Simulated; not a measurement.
Calculated with an electronic-structure code (gas phase, PBE0-D4/def2-TZVP geometries, no zero-point term in ΔE). CBS: MP2 limit from def2 TZ/QZ plus the TZ coupled-cluster correction, frozen cores. DFT in def2-TZVPP. B3LYP here is the variant with VWN-RPA as its local correlation; programs differ in this. One conformer a species, not always the lowest.

Reaction (formal exchange of groups at the Si–N bond): `C=CN(C)[SiH2]Cl` + `C=C[SiH](O)O` → `O[SiH](O)/C=C\[SiH2]Cl` + `C=CNC`

`C=CN(C)[SiH2]Cl`:

```xyz
14

C     1.134    1.657    0.875
C     0.582    1.043   -0.172
N    -0.241   -0.071   -0.139
C    -0.528   -0.645    1.158
Si   -0.661   -0.915   -1.571
Cl    0.627   -2.466   -2.009
H     1.004    1.320    1.894
H     1.742    2.537    0.713
H     0.757    1.427   -1.174
H    -1.212   -1.488    1.048
H     0.384   -1.002    1.649
H    -1.000    0.099    1.808
H    -1.990   -1.534   -1.381
H    -0.597    0.039   -2.698
```

`C=C[SiH](O)O`:

Cartesian coordinates in Å:
```
C 1.473 -0.494 -1.059
C 0.162 -0.640 -0.878
Si -0.827 0.409 0.281
O 0.271 1.402 0.997
O -1.666 -0.506 1.360
H 2.037 -1.126 -1.739
H 2.033 0.271 -0.529
H -0.352 -1.420 -1.437
H -1.890 1.193 -0.392
H -0.067 2.093 1.567
H -1.175 -1.183 1.829
```

`O[SiH](O)/C=C\[SiH2]Cl`:

Z-matrix (Å, degrees):
```
Si
O 1 1.650
C 1 1.849 2 101.5
O 1 1.638 2 113.5 3 -121.2
H 1 1.480 2 110.9 3 122.5
H 2 0.958 1 120.0 3 -159.8
C 3 1.338 1 123.6 2 7.4
H 3 1.091 1 118.4 2 -172.0
H 4 0.959 1 117.8 2 64.9
Si 7 1.876 3 128.9 1 1.5
H 7 1.091 3 118.1 1 -179.2
Cl 10 2.080 7 103.5 3 173.4
H 10 1.477 7 114.6 3 -72.9
H 10 1.478 7 114.5 3 59.9
```

`C=CNC`:

```xyz
11

C     0.780   -1.823    0.223
C     0.645   -0.497    0.163
N    -0.284    0.208   -0.566
C    -0.714    1.502   -0.097
H     0.098   -2.495   -0.286
H     1.602   -2.261    0.770
H     1.346    0.143    0.695
H    -1.020   -0.361   -0.956
H    -1.334    1.461    0.810
H     0.162    2.115    0.123
H    -1.281    2.007   -0.880
```

```tsv
level	ΔE (kJ/mol)	difference from CCSD(T)/CBS
PBE-D4	59.0	-13.6
r2SCAN-D4	65.4	-7.2
PBE0-D4	62.2	-10.4
ωB97M-V	66.7	-5.9
r2SCAN	65.2	-7.4
B3LYP	66.4	-6.2
SCS-MP2/def2-TZVPP	76.3	3.7
CCSD(T)/def2-TZVPP	73.0	0.4
SCS-MP2/def2-QZVPP	76.4	3.8
MP2/CBS(def2)	76.6	4.0
CCSD(T)/CBS	72.6	0
```

Largest T1 diagnostic among the species: 0.012.

From PBE to PBE0 (25 % exact exchange), in def2-TZVPP and without D4, ΔE moves by +3.3 kJ/mol.

CCSD(T)/CBS has its own doubt, a few kJ/mol and more with outer-core shells, so smaller differences from it don't rank the levels.

Wall-clock times of runs on species here (11 to 14 atoms): PBE0-D4/def2-TZVPP single point (4 runs), 2.5 to 9 s each on 2 to 4 threads, plus one NVIDIA H100 GPU for one of the runs; wB97M-V/def2-TZVPP single point (4 runs), 4.1 to 25 s each on 2 to 4 threads, plus one NVIDIA H100 GPU for one of the runs; MP2/def2-QZVPP single point (4 runs), 6 to 26 s each on 2 to 4 threads, plus one NVIDIA H100 GPU for 2 of the runs; PBE0-D4/def2-TZVP vibrational analysis (3 runs), 2 to 2.2 min each on 2 to 4 threads, plus one NVIDIA H100 GPU for one of the runs. They ran on AMD EPYC 7R13 or Arm Neoverse V2 (where recorded). Some hosts and some GPUs were shared, and the program was a development build.
